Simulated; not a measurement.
CH₃CuN₂⁺, that is Cu(NH3)(CN) with one electron fewer. Charge 1, multiplicity 2. Geometry r2SCAN-D4/def2-SVP, that of the neutral singlet; atoms count from 1.

```xyz
7

Cu    0.458    0.092    0.354
N    -1.057   -0.211   -0.817
H    -1.022   -1.129   -1.269
H    -1.111    0.482   -1.569
H    -1.949   -0.167   -0.317
C     1.883    0.376    1.455
N     2.798    0.558    2.163
```

(1) Estimate the Mulliken populations from the PBE0/def2-TZVP orbitals of the program.

(2) Where does the spin sit?

(3) And the Mayer bond orders between bonded heavy atoms (over 0.3)?

Results:

(1) 
```tsv
atom	charge (e)	spin (α − β)	d electrons
Cu1	0.54	0.88	9.42
N2	-0.43	-0.02	–
H3	0.33	0.00	–
H4	0.33	0.00	–
H5	0.33	0.00	–
C6	-0.17	0.06	–
N7	0.05	0.09	–
```
Mulliken values and Mayer orders depend strongly on the basis.

(2) Summed by element: Cu 0.88, N 0.08, H -0.01, C 0.06, of 1 unpaired in all. Largest on single atoms: Cu1 0.88, N7 0.09, C6 0.06.

(3) Cu1–N2 0.67 (1.94 Å); Cu1–C6 0.79 (1.82 Å); C6–N7 2.90 (1.17 Å).
